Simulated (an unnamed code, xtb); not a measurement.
## Ligand exchange: C2HF3 + C2H4AlF → C2H2F2 + C2H3AlF2

Species: C2HF3 (trifluoroethylene) `FC=C(F)F`, singlet; C2H4AlF `C=[CH][AlH][F]`, singlet; C2H2F2 (vinylidene fluoride) `C=C(F)F`, singlet; C2H3AlF2 `C=[CH][Al]([F])[F]`, singlet. The partners trade F for H: C–F and Al–H bonds give way to C–H and Al–F.

Shapes, held fixed at every level: PBE0-D4/def2-TZVP. Flexible molecules stand in one conformer, not always the lowest. Programs: unnamed code, xtb 6.7.1. The zero-point and thermal change to 298 K, harmonic and unscaled (PBE0-D4/def2-TZVP), is +8.8 kJ/mol.

```tsv
level	kind	ΔH(298 K) (kJ/mol)	less CCSD(T)/CBS estimate	core time (sum over the molecules)
GFN2-xTB	semi-empirical	-243.1	+58.3	–
PBE-D4/def2-TZVPP	GGA	-276.2	+25.2	15 s
B3LYP-D4/def2-TZVPP	global hybrid	-288.7	+12.7	24 s
BHLYP-D4/def2-TZVPP	global hybrid	-295.6	+5.8	19 s
PBE0-D4/def2-TZVPP	global hybrid	-282.9	+18.5	17 s
wB97M-V/def2-TZVPP	range-separated hybrid	-289.5	+11.9	54 s
CCSD/def2-SVP	coupled cluster or CI	-286.0	+15.4	–
CCSD(T)/CBS estimate	coupled cluster or CI	-301.4	0.0	7.3 min
```

The highest level, CCSD(T)/CBS estimate, gives ΔH(298 K) = -301.4 kJ/mol; the levels span -301.4 to -243.1. GFN2-xTB strays far from the other rows. The column of differences is taken from that level and isn't an error. No measured value is set beside it here. The CBS estimate extrapolates MP2 from def2-TZVPP and def2-QZVPP and adds CCSD(T) − MP2 in the triple-zeta set, cores frozen. CCSD(T)/CBS estimate lies outside the range of all other levels here, so it shouldn't be taken on trust. Core time is wall time times threads, on shared x86 and Arm servers, and rough.

Cost: of the runs behind this, on various Intel Xeon processors (where recorded), PBE0-D4/def2-TZVP vibrational analysis in the unnamed code (4 runs, 6 to 8 atoms), 42 s to 1.9 min each on 2 threads. Each time covers all that its run computed. Some hosts were shared with other jobs. The unnamed code was a development build.
